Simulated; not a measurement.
Values are calculated unless marked as measured or tabulated.
Isoelectronic series with 89 electrons, each ion in its NIST ground configuration. Level of theory: non-relativistic Kohn-Sham, r2SCAN, spin-polarised, spherical densities, point nucleus; open shells are filled with parallel spins first (spin-orbit coupling, left out, can overturn this in heavy ions); meta-GGA in the generalised Kohn-Sham scheme (a radial shooting solver on a logarithmic mesh with Libxc functionals). Total energies (hartree) and screening constants sigma, defined by e = -(Z - sigma)^2 / (2 n^2) hartree (* marks an orbital that is empty in some or all of the ions):

ion,configuration,E (hartree),6d down*,7s up*,6d up*,6p down*
Ac,[Rn] 6d1 7s2,-23726.7292,86.094,85.442,85.782,81.615
Pa2+,[Rn] 5f2 6d1,-25011.2008,85.038,84.373,84.687,81.630
Np4+,[Rn] 5f3,-26333.3870,83.575,83.321,83.461,80.693
Am6+,[Rn] 5f3,-27692.2838,82.444,82.330,82.362,79.727
Bk8+,[Hg] 5f6 6p3,-29089.1719,82.376,81.635,81.735,79.738
Es10+,[Hg] 5f7 6p2,-30523.3650,81.747,81.041,81.229,79.187
Md12+,[Hg] 5f7 6p2,-31994.3375,81.144,80.508,80.672,78.614
Lr14+,[Hg] 5f8 6p1,-33503.2518,80.658,80.085,80.380,78.198

Cost: 8 timed runs behind this needed 0.32 to 0.37 s of wall time each (median 0.34 s), on one thread (processor not recorded).
